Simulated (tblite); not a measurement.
Parent: `[SiH3:1][CH2:2][C:3]1=[CH:4][SiH2:5][CH2:6]1` with Si1–C2–C3–C4 -100°, C4H10Si2.

Structures optimised with GFN2-xTB, isolated species. One conformer each, not checked by frequencies here.

| coordinate of the parent | value |
| --- | --- |
| Si1–C2 | 1.912 Å |
| C2–C3 | 1.477 Å |
| C3=C4 | 1.344 Å |
| C4–Si5 | 1.877 Å |
| Si5–C6 | 1.927 Å |
| C3–C6 | 1.510 Å |
| Si1–C2–C3 | 111.2° |
| C2–C3–C4 | 130.7° |
| C2–C3–C6 | 124.5° |
| C4–C3–C6 | 104.8° |
| C3–C4–Si5 | 94.7° |
| C4–Si5–C6 | 73.0° |
| C3–C6–Si5 | 87.5° |

**Question.** How does the shared frame change in `[CH3:1][CH2:2][CH2:3][C:4]1=[C:5]([CH2:6][SiH3:7])[CH2:8][SiH2:9]1` with C1–C2–C3–C4 65°, C2–C3–C4–C5 -130°, C4–C5–C6–Si7 -91°, C7H16Si2? Atoms pair as Si1 = Si7, C2 = C6, C3 = C5, C4 = C4, Si5 = Si9, C6 = C8 (parent first).

**Answer.** 
```json
{"parent": "Si1–C2", "relative": "Si7–C6", "value in the relative": "1.910 Å", "change": "-0.002"}
{"parent": "C2–C3", "relative": "C6–C5", "value in the relative": "1.479 Å", "change": "+0.002"}
{"parent": "C3=C4", "relative": "C5=C4", "value in the relative": "1.346 Å", "change": "+0.002"}
{"parent": "C4–Si5", "relative": "C4–Si9", "value in the relative": "1.885 Å", "change": "+0.008"}
{"parent": "Si5–C6", "relative": "Si9–C8", "value in the relative": "1.924 Å", "change": "-0.003"}
{"parent": "C3–C6", "relative": "C5–C8", "value in the relative": "1.512 Å", "change": "+0.002"}
{"parent": "Si1–C2–C3", "relative": "Si7–C6–C5", "value in the relative": "111.2°", "change": "0.0"}
{"parent": "C2–C3–C4", "relative": "C6–C5–C4", "value in the relative": "131.3°", "change": "+0.6"}
{"parent": "C2–C3–C6", "relative": "C6–C5–C8", "value in the relative": "124.0°", "change": "-0.5"}
{"parent": "C4–C3–C6", "relative": "C4–C5–C8", "value in the relative": "104.7°", "change": "-0.1"}
{"parent": "C3–C4–Si5", "relative": "C5–C4–Si9", "value in the relative": "94.5°", "change": "-0.2"}
{"parent": "C4–Si5–C6", "relative": "C4–Si9–C8", "value in the relative": "73.0°", "change": "0.0"}
{"parent": "C3–C6–Si5", "relative": "C5–C8–Si9", "value in the relative": "87.8°", "change": "+0.3"}
```

Of the parent's bonds, C4–Si5 changes most (+0.008 Å). Bonds of the relative outside the shared frame: C1–C2 1.523, C2–C3 1.530, C3–C4 1.492 Å. Point group C1 → C1.

**Question.** How does the shared frame change in `[SiH3:1][CH2:2][C:3]1=[C:4]([S:5][SiH3:6])[SiH2:7][CH2:8]1` with Si1–C2–C3–C4 95°, C3–C4–S5–Si6 164°, C4H12SSi3? Atoms pair as Si1 = Si1, C2 = C2, C3 = C3, C4 = C4, Si5 = Si7, C6 = C8 (parent first).

**Answer.** 
```json
{"parent": "Si1–C2", "relative": "Si1–C2", "value in the relative": "1.913 Å", "change": "+0.001"}
{"parent": "C2–C3", "relative": "C2–C3", "value in the relative": "1.471 Å", "change": "-0.006"}
{"parent": "C3=C4", "relative": "C3=C4", "value in the relative": "1.347 Å", "change": "+0.003"}
{"parent": "C4–Si5", "relative": "C4–Si7", "value in the relative": "1.885 Å", "change": "+0.008"}
{"parent": "Si5–C6", "relative": "Si7–C8", "value in the relative": "1.922 Å", "change": "-0.005"}
{"parent": "C3–C6", "relative": "C3–C8", "value in the relative": "1.513 Å", "change": "+0.003"}
{"parent": "Si1–C2–C3", "relative": "Si1–C2–C3", "value in the relative": "111.0°", "change": "-0.2"}
{"parent": "C2–C3–C4", "relative": "C2–C3–C4", "value in the relative": "130.8°", "change": "+0.1"}
{"parent": "C2–C3–C6", "relative": "C2–C3–C8", "value in the relative": "125.6°", "change": "+1.1"}
{"parent": "C4–C3–C6", "relative": "C4–C3–C8", "value in the relative": "103.6°", "change": "-1.2"}
{"parent": "C3–C4–Si5", "relative": "C3–C4–Si7", "value in the relative": "95.3°", "change": "+0.6"}
{"parent": "C4–Si5–C6", "relative": "C4–Si7–C8", "value in the relative": "72.5°", "change": "-0.5"}
{"parent": "C3–C6–Si5", "relative": "C3–C8–Si7", "value in the relative": "88.6°", "change": "+1.1"}
```

Of the parent's bonds, C4–Si5 changes most (+0.008 Å). Bonds of the relative outside the shared frame: C4–S5 1.772, S5–Si6 2.132 Å. Point group C1 → C1.

**Question.** How does the shared frame change in `[SiH3:1][CH2:2][C:3]1=[C:4]([CH:5]2[CH2:6][CH2:7]2)[SiH2:8][CH2:9]1` with Si1–C2–C3–C4 -90°, C3–C4–C5–C6 -148°, C7H14Si2? Atoms pair as Si1 = Si1, C2 = C2, C3 = C3, C4 = C4, Si5 = Si8, C6 = C9 (parent first).

**Answer.** 
```csv
parent,relative,value in the relative,change
Si1–C2,Si1–C2,1.911 Å,-0.001
C2–C3,C2–C3,1.479 Å,+0.002
C3=C4,C3=C4,1.349 Å,+0.005
C4–Si5,C4–Si8,1.884 Å,+0.007
Si5–C6,Si8–C9,1.923 Å,-0.004
C3–C6,C3–C9,1.511 Å,+0.001
Si1–C2–C3,Si1–C2–C3,110.7°,-0.5
C2–C3–C4,C2–C3–C4,131.2°,+0.5
C2–C3–C6,C2–C3–C9,124.1°,-0.4
C4–C3–C6,C4–C3–C9,104.7°,-0.1
C3–C4–Si5,C3–C4–Si8,94.4°,-0.3
C4–Si5–C6,C4–Si8–C9,73.1°,+0.1
C3–C6–Si5,C3–C9–Si8,87.8°,+0.3
```

Of the parent's bonds, C4–Si5 changes most (+0.007 Å). Bonds of the relative outside the shared frame: C4–C5 1.465, C5–C6 1.505, C6–C7 1.494, C5–C7 1.506 Å. Point group C1 → C1.

All values are computed, not measured.

Timing: 4 timed runs behind this (GFN2-xTB geometry optimisation; inputs of 16 to 25 atoms) needed 1.8 to 11 s of wall time each, on one thread of Intel Xeon at 2.5 GHz. The hosts were shared, so the times are rough.
